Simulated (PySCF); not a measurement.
Si(H)2(Me)(NHMe) (C₂H₉NSi), SMILES CN[SiH2]C. Atoms are numbered in the order given.

```xyz
13

Si     0.5617    -0.3801     0.6056
C      1.7039     0.7669    -0.3530
N     -0.9372    -0.6085    -0.2461
C     -1.8646     0.4548    -0.5836
H      1.1551    -1.7428     0.7466
H      0.4038     0.1943     1.9862
H      1.2648     1.7723    -0.4599
H      1.9019     0.3710    -1.3615
H      2.6651     0.8815     0.1743
H     -1.3834    -1.5149    -0.1437
H     -2.5789     0.7098     0.2262
H     -1.3104     1.3770    -0.8237
H     -2.4570     0.2019    -1.4803
```

Coordinates come from a B3LYP-D3(BJ)/def2-SVP optimisation. One conformer was computed; it need not be the lowest.

Computed with PBE/def2-TZVP (PySCF).

Atomic charges (e):

| atom | Löwdin | IAO | meta-Löwdin | Mulliken |
|---|---|---|---|---|
| Si1 | [?] | 0.86 | 0.70 | 0.28 |
| C2 | -0.47 | -0.74 | -0.61 | -0.47 |
| N3 | [?] | -0.66 | -0.56 | -0.38 |
| C4 | [?] | -0.31 | -0.24 | -0.28 |
| H5 | -0.03 | -0.13 | -0.10 | -0.04 |
| H6 | -0.04 | -0.17 | -0.14 | -0.06 |
| H7 | 0.13 | 0.16 | 0.13 | 0.13 |
| H8 | 0.13 | 0.16 | 0.13 | 0.13 |
| H9 | 0.13 | 0.16 | 0.13 | 0.13 |
| H10 | 0.17 | 0.26 | 0.23 | 0.20 |
| H11 | [?] | 0.12 | 0.10 | 0.11 |
| H12 | [?] | 0.14 | 0.11 | 0.12 |
| H13 | [?] | 0.14 | 0.11 | 0.12 |

Question: Complete the blanks. (The exact figures need the calculation; the answer reports its results.)

Answer: 
- Si1, Löwdin: 0.15
- N3, Löwdin: -0.13
- C4, Löwdin: -0.37
- H11, Löwdin: 0.10
- H12, Löwdin: 0.12
- H13, Löwdin: 0.11

Computed Mayer and Wiberg (Löwdin basis) orders of the bonds:
| bond | Mayer | Wiberg |
|---|---|---|
| Si1–C2 | 1.00 | 1.24 |
| Si1–N3 | 1.18 | 1.43 |
| N3–C4 | 1.00 | 1.44 |
| Si1–H5 | 0.94 | 0.92 |
| Si1–H6 | 0.92 | 0.92 |
| C2–H7 | 0.95 | 0.90 |
| C2–H8 | 0.94 | 0.90 |
| C2–H9 | 0.94 | 0.90 |
| N3–H10 | 0.91 | 0.89 |
| C4–H11 | 0.96 | 0.93 |
| C4–H12 | 0.97 | 0.92 |
| C4–H13 | 0.96 | 0.93 |
